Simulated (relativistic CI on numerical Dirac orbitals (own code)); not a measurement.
Radial Dirac CI calculation of Br IV.

Command:

```sh
python run_levels.py task.json out
```

Input:

```
atom Br  Z=35  charge=3  electrons=32
nucleus A=79  rms_radius_fm=4.1629
hamiltonian dirac-coulomb  breit=on  qed=on  c_scale=1.25
orbitals kli  potential=per-configuration
slater_scale 1
correlation none
mixing on
grid step=0.0125 r_max=37.3
scf mixing=0.4 start=green max_iterations=150 tolerance=2e-08 node_fill=0
configurations
  [Ar] 3d10 4s2 4p2
  [Ar] 3d10 4s 4p3
end
```

Output:

```
SCF 1: [Ar] 3d10 4s2 4p2
 iter      energy (Ha)   residual   last orbital (Ha)
    1     -2572.564593   2.44e+00     -2.85756
    2     -2588.429694   8.63e-01     -2.04433
    3     -2590.506228   1.23e-01     -1.68818
    4     -2590.563443   9.54e-02     -1.70296
    5     -2590.591696   5.35e-03     -1.66445
    6     -2590.591659   2.72e-03     -1.66832
    7     -2590.591614   3.14e-04     -1.66818
    8     -2590.591625   3.04e-05     -1.66806
    9     -2590.591625   2.32e-05     -1.66806
   10     -2590.591625   3.81e-07     -1.66807
   11     -2590.591625   3.68e-08     -1.66807
   12     -2590.591625   3.90e-10     -1.66807
SCF 2: [Ar] 3d10 4s 4p3
 iter      energy (Ha)   residual   last orbital (Ha)
    1     -2572.032630   2.45e+00     -2.85756
    2     -2587.927499   8.57e-01     -2.03051
    3     -2589.986718   1.23e-01     -1.67181
    4     -2590.042108   8.91e-02     -1.68898
    5     -2590.067471   6.65e-03     -1.65163
    6     -2590.067417   2.20e-03     -1.65624
    7     -2590.067382   3.64e-04     -1.65607
    8     -2590.067394   1.91e-05     -1.65591
    9     -2590.067395   2.43e-05     -1.65591
   10     -2590.067394   9.11e-07     -1.65592
   11     -2590.067394   2.81e-08     -1.65592
   12     -2590.067394   2.47e-10     -1.65592
orbital energies (Ha): 3s -10.3716  3p1/2 -8.1859  3p3/2 -8.0280  3d3/2 -4.1941  3d5/2 -4.1683  4s -2.1822  4p1/2 -1.6844  4p3/2 -1.6681
configuration averages (Ha): Dirac-Coulomb, Breit, QED
  4s2 4p2                      -2590.591625    0.822208    0.795329
  4s 4p3                       -2590.067394    0.822206    0.794566
levels: no., configuration, term, J, E (cm-1), weight
   1 4s2 4p2                3P   0                0.0  0.99
   2 4s2 4p2                3P   1             1419.8  1.00
   3 4s2 4p2                3P   2             3530.8  0.99
   4 4s2 4p2                1D   2            16912.7  0.99
   5 4s2 4p2                1S   0            38198.5  0.99
   6 4s 4p3                 5S*  2            63271.8  1.00
   7 4s 4p3                 3D*  1           110872.9  0.99
   8 4s 4p3                 3D*  2           110919.2  0.98
   9 4s 4p3                 3D*  3           111330.1  1.00
  10 4s 4p3                 3P*  0           125288.1  1.00
  11 4s 4p3                 3P*  1           125469.1  0.99
  12 4s 4p3                 3P*  2           125780.9  0.98
  13 4s 4p3                 1D*  2           164487.6  1.00
  14 4s 4p3                 3S*  1           169396.8  0.96
lowest total energy -2589.018034 Ha
end: converged
```

Against the reference input this run has: speed of light × 1.25, node fill of the KLI weights 0. The reference run ends at -2600.458813 Ha with Breit and QED terms. With a changed speed of light or nuclear radius the levels are not those of the real ion, and the QED model is not rescaled.

With so few configurations and no correlation, terms lie too far apart (by 10 to 50 % or more near neutrality), their order can be wrong, and levels of other configurations are missing.
